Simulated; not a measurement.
Results of a calculation; reference values are marked as such.
Species: Ar III. Configuration: [Ne] 3s2 3p4. Code: a radial shooting solver on a logarithmic mesh with Libxc functionals. Model: scalar-relativistic Kohn-Sham, PBE, spin-unpolarised, spherical densities, point nucleus.

Normalised radial functions P(r) = r R(r), r in bohr:

r	2p	3s
0.008171	0.0119	0.1059
0.00914	0.0148	0.1162
0.01031	0.0185	0.1281
0.01162	0.0232	0.1407
0.0131	0.0290	0.1540
0.01477	0.0362	0.1680
0.01665	0.0452	0.1824
0.01863	0.0554	0.1961
0.021	0.0689	0.2107
0.02368	0.0853	0.2248
0.0267	0.1055	0.2380
0.0301	0.1299	0.2497
0.03394	0.1595	0.2591
0.03827	0.1950	0.2653
0.0428	0.2344	0.2673
0.04826	0.2840	0.2645
0.05441	0.3422	0.2552
0.06135	0.4098	0.2384
0.06917	0.4873	0.2128
0.07799	0.5751	0.1774
0.08724	0.6661	0.1350
0.09836	0.7726	0.0792
0.1109	0.8868	0.0132
0.125	1.0063	-0.0617
0.141	1.1276	-0.1431
0.159	1.2459	-0.2275
0.1778	1.3489	-0.3047
0.2005	1.4449	-0.3799
0.226	1.5192	-0.4407
0.2548	1.5650	-0.4795
0.2873	1.5763	-0.4890
0.324	1.5490	-0.4629
0.3624	1.4872	-0.4028
0.4086	1.3837	-0.2990
0.4606	1.2464	-0.1568
0.5194	1.0834	0.0171
0.5856	0.9055	0.2116
0.6603	0.7247	0.4122
0.7444	0.5530	0.6022
0.8327	0.4103	0.7558
0.9388	0.2821	0.8804
1.059	0.1820	0.9513
1.193	0.1094	0.9627
1.346	0.0607	0.9161
1.517	0.0308	0.8208
1.697	0.0150	0.7015
1.913	0.0062	0.5580
2.157	0.0023	0.4159
2.432	0.0007	0.2894
2.743	0.0002	0.1871
3.092	0.0000	0.1115
3.459	0.0000	0.0634
3.9	0.0000	0.0313
4.397	0.0000	0.0138
4.957	0.0000	0.0054

2p: eigenvalue -260.01 eV, 0 radial nodes, <r> = 0.376 bohr, 90 % of the charge inside 0.623 bohr. 3s: eigenvalue -50.552 eV, 2 radial nodes at r = 0.113, 0.514 bohr, <r> = 1.33 bohr, 90 % of the charge inside 1.99 bohr.

Run time: the run behind this needed 0.08 s (wall time) on one thread of Arm Neoverse N1. The host was shared with other jobs.
